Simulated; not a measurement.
Consider the ligand exchange at a Zn–S bond: `[CH3][Zn][S][SiH3]` + `N=CO` → `[CH3][Zn][O]C=N` + `[SiH3]S`.

Gas-phase electronic energies from the program, PBE0-D4/def2-TZVP geometries. CBS: MP2 limit from def2 TZ/QZ plus the TZ coupled-cluster correction, frozen cores. This one scheme is used for every species. Functionals use def2-TZVPP. B3LYP here is the variant with VWN-RPA as its local correlation; programs differ in this. Scalar relativity is left out up to krypton. Each species was taken in one conformer, which may not be the lowest.

`[CH3][Zn][S][SiH3]`:

```xyz
10

C     0.086    2.501    0.004
Zn   -0.080    0.724   -0.737
S    -0.270   -1.257   -1.620
Si   -0.061   -2.407    0.156
H     0.848    2.518    0.786
H    -0.862    2.825    0.439
H     0.373    3.213   -0.772
H    -1.145   -2.126    1.137
H     1.236   -2.154    0.839
H    -0.126   -3.838   -0.232
```

`N=CO`:

```xyz
6

N     0.022   -1.032   -0.096
C    -0.161    0.211   -0.160
O     0.463    1.064    0.656
H    -0.533   -1.523   -0.789
H    -0.816    0.750   -0.848
H     1.025    0.531    1.237
```

`[CH3][Zn][O]C=N`:

Cartesian coordinates in Å:
```
C 1.234 1.904 -0.444
Zn 0.393 0.182 -0.494
O -0.334 -1.466 -0.668
C -1.152 -2.036 0.202
N -1.612 -1.612 1.303
H 0.673 2.619 -1.048
H 1.277 2.274 0.582
H 2.252 1.842 -0.833
H -1.457 -3.036 -0.123
H -1.274 -0.671 1.524
```

`[SiH3]S`:

```xyz
6

Si   -0.435   -0.268    0.132
S     1.241    0.287   -1.073
H    -0.010   -0.780    1.459
H    -1.113   -1.342   -0.631
H    -1.364    0.873    0.335
H     1.682    1.230   -0.223
```

(1) Is it downhill or uphill in electronic energy at CCSD(T)/CBS, and by how much? (An estimate is asked.)

(2) What do these levels give: LDA (SPW92), r2SCAN-D4, r2SCANh-D4, revPBE, B3LYP, CCSD/def2-TZVPP? (Estimate.)

Largest T1 diagnostic among the species: 0.016.

Results:

(1) The program gave: Uphill: ΔE = +0.65 eV.

(2) The calculation gave: LDA (SPW92) 0.67, r2SCAN-D4 0.65, r2SCANh-D4 0.68, revPBE 0.64, B3LYP 0.59, CCSD/def2-TZVPP 0.60 eV.

Leaving LDA and LC-ωPBE aside and taking each functional with its dispersion term where it has one, the values, not all of them listed here, spread over 0.18 eV, from BLYP-D4 to HSE06-D4. From BLYP to BHLYP (50 % exact exchange), in def2-TZVPP and without D4, ΔE moves by +0.10 eV. At CCSD(T), def2-SVP lies −0.12 eV from the extrapolated value and def2-TZVPP −0.06 eV.

Wall-clock times of runs on species here (6 to 10 atoms): CCSD(T)/def2-SVP single point (2 runs), 0.45 to 0.55 s each on 2 threads; HSE06-D4/def2-TZVPP single point, 1.8 s on 2 threads; PBE0-D4/def2-TZVPP single point (4 runs), 0.85 to 5.5 s each on 2 to 4 threads; r2SCAN-D4/def2-TZVPP single point (4 runs), 1.8 to 6.5 s each on 2 to 4 threads; CCSD(T)/def2-TZVPP single point (2 runs), 8 s each on 2 threads; PBE0-D4/def2-TZVP vibrational analysis (4 runs), 23 s to 2.9 min each on 2 to 4 threads. They ran on Arm Neoverse V2 or Intel Xeon Platinum 8488C (where recorded). Some hosts were shared with other jobs. The program was a development build.
